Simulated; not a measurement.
Ac33+, configuration [Kr] 4d10 4f10.

Method: scalar-relativistic Kohn-Sham, LB94 model potential, spin-polarised, spherical densities, finite nucleus; open shells are filled with parallel spins first (spin-orbit coupling, left out, can overturn this in heavy ions); Fermi nuclear charge, rms radius 5.6697 fm; computed with a radial shooting solver on a logarithmic mesh with Libxc functionals.

Energy parts (eV):
part                   energy
kinetic             796763.76
electron-nucleus  -1662063.24
Hartree             192063.97
(The LB94 potential has no energy functional, so no total or exchange-correlation energy is given.)

Orbitals (lengths in bohr, moments of r in powers of bohr; r(max) is where P^2 peaks):
orbital  occ.  eigenvalue (eV)       <r^4>    r(max)
1s down     1        -108449.2   2.320e-07  0.008610
1s up       1        -108449.2   2.320e-07  0.008610
2s down     1        -20951.21  0.00003221   0.05074
2s up       1        -20951.04  0.00003221   0.05074
2p down     3        -17789.16  0.00002838   0.04297
2p up       3        -17789.01  0.00002837   0.04297
3s up       1        -6049.793    0.001129    0.1433
3s down     1        -6049.119    0.001127    0.1433
3p up       3        -5162.779    0.001308    0.1451
3p down     3        -5161.834    0.001305    0.1451
3d up       5        -4354.002    0.001000    0.1184
3d down     5        -4353.448   0.0009971    0.1184
4s up       1        -2267.544     0.02151    0.3166
4s down     1        -2260.860     0.02157    0.3167
4p up       3        -1969.524     0.02821    0.3354
4p down     3        -1963.224     0.02831    0.3355
4d up       5        -1659.280     0.03290    0.3361
4d down     5        -1653.132     0.03308    0.3363
4f up       7        -1334.313     0.03111    0.2866
4f down     3        -1328.360     0.03132    0.2864

The highest occupied level is 4f down at -1328.4 eV. Spin moment in Bohr magnetons: 4. The spin density at the nucleus is -15.52 e/bohr^3 (1s 0.13, 2s 4.30, 3s -59.88, 4s 39.93). The electron density at the nucleus is 5.307e+06 e/bohr^3 (large components only). The density falls to 0.001 e/bohr^3 at r = 1.10 bohr.

Run time: the calculation behind this took 0.23 s of wall time on one thread (processor not recorded).
